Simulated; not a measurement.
`[CH3][Ga]([SiH3])[SH]` at its PBE0-D4/def2-TZVP geometry, where that method's forces vanish. Total charge 0; spin multiplicity 1.

```xyz
11

C    -1.1071   -1.1402    1.0322
Ga   -0.2245   -0.0395   -0.3377
Si    1.7952    1.2526   -0.1088
S    -1.1642    0.0851   -2.3383
H    -1.6091   -0.4868    1.7512
H    -0.3738   -1.7335    1.5824
H    -1.8504   -1.8078    0.5948
H     2.1469    1.9658   -1.3656
H     2.9369    0.3695    0.2625
H     1.6437    2.2636    0.9757
H    -2.1934   -0.7287   -2.0483
```

Q: What forces (eV/Å) does ωB97M-V/def2-TZVPP give on these atoms? (An estimate is asked.)

A: Computed: 
```
C1  -0.010 -0.010  0.008
Ga2  0.070  0.046  0.005
Si3  0.077  0.042  0.028
S4  -0.067 -0.061  0.039
H5   0.033 -0.060 -0.046
H6  -0.065  0.040 -0.032
H7   0.054  0.049  0.044
H8  -0.048 -0.085  0.141
H9  -0.133  0.100 -0.044
H10  0.016 -0.116 -0.126
H11  0.072  0.056 -0.016
```

Wall times of runs on this molecule (11 atoms): PBE0-D4/def2-TZVPP single point, 3.3 s; wB97M-V/def2-TZVPP single point, 12 s; PBE0-D4/def2-TZVP relaxation, 46 s. They ran on 4 threads of Arm Neoverse V2. The hosts were shared with other jobs. The program was a development build.
